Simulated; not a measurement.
Reactions of `[BH2][AlH][CH2][SiH3]`.

Program: an electronic-structure code. Geometries: PBE0-D4/def2-TZVP. ΔE: electronic, gas phase. CCSD(T)/CBS is the MP2 limit (def2-TZVPP, def2-QZVPP) plus CCSD(T) − MP2 in def2-TZVPP, frozen cores. This one scheme is used for every species. Functionals use def2-TZVPP. One conformer a species, not always the lowest.

```tsv
reaction	ωB97M-V (eV)
`[BH2][AlH][CH2][SiH3]` + CH₃OH → `[BH2][AlH][O]C` + `C[SiH3]`	-1.30
`[BH2][AlH][CH2][SiH3]` + `CCO` → `BOCC` + `[AlH2][CH2][SiH3]`	-1.95
`[BH2][AlH][CH2][SiH3]` + `OBF` → `FBOC[SiH3]` + `[BH2][AlH2]`	1.28
`[BH2][AlH][CH2][SiH3]` + `FC([SiH3])S` → `BSC(F)[SiH3]` + `[AlH2][CH2][SiH3]`	-1.33
`[BH2][AlH][CH2][SiH3]` + `C=N[SiH2]N` → `C=N[SiH2]N[SiH3]` + `[BH2][AlH][CH3]`	-0.44
`[BH2][AlH][CH2][SiH3]` + CH₄ → `[BH2][AlH2]` + `CC[SiH3]`	0.75
`[BH2][AlH][CH2][SiH3]` + `COCBC=N` → `N=[CH][AlH][CH2][SiH3]` + `BBCOC`	-0.13
`[BH2][AlH][CH2][SiH3]` + `O[SiH](Cl)Cl` → `[SiH3]O[SiH](Cl)Cl` + `[BH2][AlH][CH3]`	-0.94
```

Give the CCSD(T)/CBS values in the same order. (An estimate is asked.)

The program gave: -1.29, -1.88, 1.32, -1.30, -0.45, 0.76, -0.07, -0.96 eV.

Largest T1 diagnostic: 0.014, for `BSC(F)[SiH3]`.

Wall times of runs on species here: CCSD(T)/def2-QZVPP single point (5 runs), 4.8 s to 3.7 min each. They ran on 2 threads of Intel Xeon Platinum 8488C (where recorded), plus one NVIDIA H100 GPU for one of the runs. Some shared hosts and GPUs; development build.
